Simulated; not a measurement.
Reactions of `CN(C)[SiH](C)C`.

Gas-phase electronic energies from the program, PBE0-D4/def2-TZVP geometries. CCSD(T)/CBS is the MP2 limit (def2-TZVPP, def2-QZVPP) plus CCSD(T) − MP2 in def2-TZVPP, frozen cores. This one scheme is used for every species, atoms too. No spin–orbit coupling; open shells (•) take unrestricted orbitals. Spin–orbit coupling would lower the free atoms: a little for C, Si. Bonds to Zn are less sure, by a few kJ/mol each and by 10 to 20 or more in all where they break to atoms, as the def2 sets lack core-valence functions. Scalar relativity is left out up to krypton. One conformer a species, not always the lowest.

```tsv
reaction	HF/CBS(def2) (kcal/mol)	CCSD/CBS(def2) (kcal/mol)
`CN(C)[SiH](C)C` + `O[SiH3]` → `C[SiH](C)O[SiH3]` + `CNC`	-22.4	-17.3
`CN(C)[SiH](C)C` → `C[Si]C` + `CNC`	63.3	66.7
`CN(C)[SiH](C)C` → 4 C• + 13 H• + N• + Si•	1275.1	1682.6
`CN(C)[SiH](C)C` → CH₄ + `C[Si]N(C)C`	34.9	35.4
`CN(C)[SiH](C)C` + `CCO[SiH3]` → `CCO[SiH2]C` + `C[SiH2]N(C)C`	-1.0	-0.7
`CN(C)[SiH](C)C` + `P[NH][ZnH]` → `C[SiH](C)NP` + `C[N](C)[ZnH]`	3.0	2.3
`CN(C)[SiH](C)C` + `S[SiH2]Cl` → `C[SiH](C)S[SiH2]Cl` + `CNC`	-4.2	-6.0
`CN(C)[SiH](C)C` → `C[SiH2]C` + `C=NC`	30.8	38.4
`CN(C)[SiH](C)C` → `CC` + `CN(C)[SiH]`	42.5	45.8
```

(1) Give the CCSD(T)/CBS values in the same order. (Estimate.)

Largest T1 diagnostic: 0.016, for `P[NH][ZnH]`.

Answers

(1) The calculation gave: -16.5, 67.5, 1701.6, 34.9, -0.6, 2.1, -6.5, 38.6, 45.9 kcal/mol.

Wall-clock times of runs on species here (5 to 19 atoms): PBE0-D4/def2-TZVPP single point (19 runs), 0.25 to 12 s each on 2 to 4 threads, plus one NVIDIA H100 GPU for 6 of the runs; CCSD(T)/def2-QZVPP single point (2 runs), 4.8 s to 4.8 min each on 2 threads. They ran on various AMD EPYC and Arm Neoverse processors (where recorded). Some hosts and some GPUs were shared, and the program was a development build.
